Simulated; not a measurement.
The numbers below are computed, except where a source is named.
Tb II, configuration [Kr] 4d10 4f9 5s1 5p6 6s1 6p1 (not the ground configuration). Code: a radial shooting solver on a logarithmic mesh with Libxc functionals. Model: scalar-relativistic Kohn-Sham, PBE, spin-polarised, spherical densities, point nucleus; open shells are filled with parallel spins first (spin-orbit coupling, left out, can overturn this in heavy ions).

Unscreened Slater integrals over Kohn-Sham orbitals (eV). They are taken over the spin-up orbitals.

integral,value
"F0(6p,6p)",5.7754
"F2(6p,6p)",3.1869
"F0(6p,6s)",6.3106
"G1(6p,6s)",3.9680
"F0(6p,4f)",7.5606
"F2(6p,4f)",0.95080
"G2(6p,4f)",0.25233
"G4(6p,4f)",0.22716
"F0(6p,5p)",7.2703
"F2(6p,5p)",1.6922
"G0(6p,5p)",0.32292
"G2(6p,5p)",0.43377
"F0(6s,6s)",7.1229
"F0(6s,4f)",9.2169
"G3(6s,4f)",0.36456
"F0(6s,5p)",8.7756
"G1(6s,5p)",0.70216
"F0(4f,4f)",29.756
"F2(4f,4f)",13.853
"F4(4f,4f)",8.6343
"F6(4f,4f)",6.1955
"F0(4f,5p)",19.247
"F2(4f,5p)",6.7700
"G2(4f,5p)",3.6886
"G4(4f,5p)",2.8164
"F0(5p,5p)",16.159
"F2(5p,5p)",8.7115

Derived for the open shells (J is the average intra-shell exchange parameter used in DFT+U). 4f: F4/F2 = 0.623, F6/F2 = 0.447, J = (286 F2 + 195 F4 + 250 F6)/6435 = 1.118 eV. 6p: J = F2/5 = 0.6374 eV.

Timing: the run behind this took 0.33 s on one thread (processor not recorded).
